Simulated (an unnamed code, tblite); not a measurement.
Series [SnX3]-: vertical IE (eV) at several levels, gas phase, relaxed structures; the unnamed code, xTB through tblite. Core potentials for Sn in the def2 sets, no spin–orbit coupling. Raw xTB energies of ions are shifted by several eV. The structures are stationary points that may keep the symmetry of their start. Remarks come from the PBE and PBE0 runs and from stability tests at other levels; not every state was tested. A HOMO above zero means that the electron is unbound at that level and held by the basis, or that self-interaction error raises the level; the energy of removing that electron tells which.

| species | state | geometry | GFN2-xTB | PBE-D4/def2-TZVPD | PBE0-D4/def2-TZVPD | remarks |
| --- | --- | --- | --- | --- | --- | --- |
| [SnF3]- (SnF3⁻) | singlet to doublet | PBE0-D4/def2-TZVPD | 9.21 | 4.30 | 4.50 | – |
| [SnBr3]- (SnBr3⁻) | singlet to doublet | B3LYP-D4/def2-SVPD | 9.34 | 4.37 | 4.60 | – |
| [SnH3]- (SnH3⁻) | singlet to doublet | PBE-D4/def2-TZVPD | 7.16 | 2.39 | 2.38 | HOMO above zero at PBE or PBE0 |
| [SnCl3]- (SnCl3⁻) | singlet to doublet | PBE-D4/def2-SVPD | 9.27 | 4.52 | 4.74 | – |
| [SnMe3]- (C3H9Sn⁻) | singlet to doublet | PBE0-D4/def2-SVPD | 7.07 | 1.98 | 1.98 | HOMO above zero at PBE or PBE0 |

Problem. Estimate the column for r2SCAN-D4/def2-TZVPD.

Solution. [SnF3]- (SnF3⁻) 4.38; [SnBr3]- (SnBr3⁻) 4.53; [SnH3]- (SnH3⁻) 2.36; [SnCl3]- (SnCl3⁻) 4.65; [SnMe3]- (C3H9Sn⁻) 1.93.

Over the 5 species that have every level, the mean is 8.41 at GFN2-xTB, 3.51 at PBE-D4/def2-TZVPD, 3.57 at r2SCAN-D4/def2-TZVPD, 3.64 at PBE0-D4/def2-TZVPD.

Cost: PBE0-D4/def2-SVPD relaxation in the unnamed code (13 atoms), 13 s on 4 threads. The times give a sense of scale. The hosts were shared, so the times are rough. The unnamed code was a development build.
